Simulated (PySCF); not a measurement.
**Vertical excitation energies**

Compound: In(NMe2Et)H3, C4H14InN.
SMILES: `[H][In]([H])([H])<-[N](C)(C)CC`

Computed with TDDFT CAM-B3LYP/def2-SVPD, vertical, gas phase, core orbitals frozen in the response, def2 core potentials past Kr in PySCF 2.14.0, density-fitted response routines. Isolated species at its PBE0-D3(BJ)/def2-SVP geometry (one conformer only). Spin–orbit coupling is left out.

```tsv
state	E (eV)	λ (nm)	f	main configurations (H = HOMO, L = LUMO)
S1	6.28	197.5	0.0022	H→L+1 (74%), H→L (16%)
S2	6.35	195.2	0.0041	H-1→L+1 (74%), H-1→L (16%)
S3	6.95	178.4	0.157	H→L (67%), H→L+1 (19%)
S4	7.01	176.9	0.179	H-1→L (68%), H-1→L+1 (19%)
S5	7.34	168.8	0.0051	H-2→L (73%), H-2→L+1 (20%)
S6	7.51	165.2	0.0005	H→L+5 (20%), H-1→L+3 (20%), H-1→L+6 (16%)
S7	7.70	161.1	0.386	H-2→L+1 (60%), H-2→L (19%)
S8	7.96	155.8	0.142	H→L+6 (34%), H→L+3 (27%), H→L+5 (14%)
S9	8.04	154.1	0.046	H-1→L+5 (47%), H-1→L+2 (16%), H→L+5 (10%)
S10	8.07	153.7	0.228	H-1→L+3 (22%), H-1→L+6 (21%), H→L+5 (20%)
```

Triplets (Tamm–Dancoff): T1 5.81 eV, H→L+1 (55%), H→L (25%), H→L+2 (8%); T2 5.84 eV, H-1→L+1 (53%), H-1→L (26%), H-1→L+2 (8%); T3 6.38 eV, H→L+1 (29%), H→L (26%), H→L+8 (18%); T4 6.45 eV, H-1→L+1 (31%), H-1→L (27%), H-1→L+8 (17%).

The lowest singlet lies at 6.28 eV (198 nm, vacuum ultraviolet) and is very weak; its leading configuration is HOMO→LUMO+1 (74%). The strongest level in the table is S7 at 7.70 eV (161 nm, f = 0.386). Löwdin shares by element: HOMO hydrogen 53% or more, indium 39%; LUMO indium 36%, carbon 12% or more, hydrogen 5% or more (atoms not listed hold the other 48%). Orbital energies (eV): HOMO-3 -11.64, HOMO-2 -9.24, HOMO-1 -8.66, HOMO -8.60, LUMO 0.82, LUMO+1 0.89, LUMO+2 1.67. The listed states span 1.79 eV, and the widest gap between neighbours is 0.60 eV (S2 to S3). Weighted by f, the mean energy of these states is 7.60 eV. Singlets were solved by full linear response, triplets in the Tamm–Dancoff approximation.

The TDDFT CAM-B3LYP/def2-SVPD run behind this (20 atoms in its input) took 1.7 min on one thread of Arm Neoverse V1, with a peak memory of 1.4 GiB. The host was shared, so the time is rough.
